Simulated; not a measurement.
Reactions of CH4Cl2SSn (`C[S][SnH]([Cl])[Cl]`).

Isolated molecules relaxed with PBE0-D4/def2-TZVP; ΔE leaves out vibrations. CBS: MP2 limit from def2 TZ/QZ plus the TZ coupled-cluster correction, frozen cores. This one scheme is used for every species. Elements past krypton have def2 core potentials. For Sn outer-core shells are correlated without core-valence functions, which leaves a few kJ/mol of doubt a bond. Each species was taken in one conformer, which may not be the lowest.

```csv
reaction,CCSD(T)/CBS(def2) (kJ/mol)
`C[S][SnH]([Cl])[Cl]` + acetylene → `C#[C][SnH]([Cl])[Cl]` + CH₃SH,56
`C[S][SnH]([Cl])[Cl]` + `C[CH2][AlH][CH3]` → `C[CH2][AlH][CH2]C` + `[SH][SnH]([Cl])[Cl]`,?
`C[S][SnH]([Cl])[Cl]` + H–F → `[F][SnH]([Cl])[Cl]` + CH₃SH,22
`C[S][SnH]([Cl])[Cl]` + `NC#CO` → `COC#CN` + `[SH][SnH]([Cl])[Cl]`,37
```

Task: Fill in the missing values. (Estimate.)

Result: The calculation gave: `C[S][SnH]([Cl])[Cl]` + `C[CH2][AlH][CH3]` → `C[CH2][AlH][CH2]C` + `[SH][SnH]([Cl])[Cl]`: +14.3 kJ/mol.

Largest T1 diagnostic: 0.013, for `C#C`.

Wall times of runs on species here: PBE0-D4/def2-TZVP vibrational analysis (10 runs), 1.2 s to 5 min each. They ran on 2 to 4 threads of various AMD EPYC, Arm Neoverse and Intel Xeon processors (where recorded), plus one NVIDIA H100 GPU for one of the runs. Some shared hosts and GPUs; development build.
